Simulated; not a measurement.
Reactions of `C=[C](S)[GeH3]`.

Isolated molecules relaxed with PBE0-D4/def2-TZVP; ΔE leaves out vibrations. CCSD(T)/CBS adds triple-zeta CCSD(T) − MP2 to the extrapolated MP2 energy (def2 sets, frozen cores). This one scheme is used for every species. For Ge outer-core shells are correlated without core-valence functions, which leaves a few kJ/mol of doubt a bond. Scalar relativity is left out up to krypton. One conformer a species, not always the lowest.

(1) Order these by ΔE at CCSD(T)/CBS, lowest first. (Estimate.)
A. `C=[C](S)[GeH3]` + `OCBCl` → `OC[B](Cl)[GeH3]` + `C=CS`
B. `C=[C](S)[GeH3]` + NH₃ → `C=C(N)S` + GeH₄
C. `C=[C](S)[GeH3]` + `C=O` → `C=[C]([GeH3])C=O` + H₂S
D. `C=[C](S)[GeH3]` + `OC(O)=S` → `OC(=S)[O][GeH3]` + `C=CS`
E. `C=[C](S)[GeH3]` + `[NH2][GeH2][F]` → `[F][GeH2][NH][GeH3]` + `C=CS`

Largest T1 diagnostic: 0.016, for `OC(O)=S`.

## Answers

(1) C (-53.2 kJ/mol), D (-38.1 kJ/mol), E (-14.2 kJ/mol), A (+5.0 kJ/mol), B (+41.0 kJ/mol).

Wall times of runs on species here: PBE0-D4/def2-TZVP vibrational analysis (10 runs), 2.9 s to 2 min each. They ran on 2 to 4 threads of various AMD EPYC, Arm Neoverse and Intel Xeon processors (where recorded), plus one NVIDIA H100 GPU for one of the runs. Some shared hosts and GPUs; development build.
